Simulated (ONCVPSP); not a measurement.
revPBE ONCV dataset for cerium, scalar-relativistic all-electron reference.

* Element: cerium
* Generator: ONCVPSP 4.0.1
* Type: optimised norm-conserving Vanderbilt (ONCV)
* Functional: revPBE
* Relativity: scalar-relativistic
* Frozen core: [Kr] 4d10
* Valence charge: 12
* Reference configuration: 4f1 5s2 5p6 5d1 6s2
* Partial waves: 5s+6s: rc 2.80 bohr, ncon 4, nbas 7, qcut 3.6 1/bohr, 2 projectors; 5p: rc 3.00 bohr, ncon 4, nbas 8, qcut 4.1 1/bohr, 1 projector; 5d: rc 3.10 bohr, ncon 3, nbas 7, qcut 4.6 1/bohr, 2 projectors, debl 1.6 Ha; 4f: rc 1.50 bohr, ncon 4, nbas 9, qcut 12.8 1/bohr, 2 projectors, debl 2.2 Ha
* Local potential: polynomial inside 1.40 bohr (lpopt 5, dvloc0 0 Ha)
* Core correction: Teter function, fcfact 2.25, rcfact 1.2

All-electron outer shells of the reference configuration (revPBE, scalar-relativistic, ld1.x):

```tsv
shell	level (eV)	outermost node (bohr)	outermost maximum (bohr)
4d	-110.49	0.31	0.66
5s	-40.58	0.75	1.37
5p	-23.22	0.81	1.55
4f	-5.35	–	0.71
6s	-3.70	1.82	3.77
5d	-3.02	0.92	2.15
```

What the tests gave:

| Property | Result |
| --- | --- |
| Cutoffs needed | 62 Ha and 69 Ha (the cutoffs (Ha) at which the residual kinetic energy of the hardest occupied pseudo-wave falls to 1 and 0.1 mHa per electron) |
| Ghost test | ghosts flagged at negative energy: s at -5.6 eV; no localised positive-energy state flagged; a true bound ghost makes a file unfit for plane-wave use |
| Configuration tests | 1 of 4 tests not solved or not reliable |
| rms error of d²Exc/dni dnj | 13.41 mHa without and 8.39 mHa with the model core |

Generation and tests took about 8.6 s on one core of a shared server CPU.
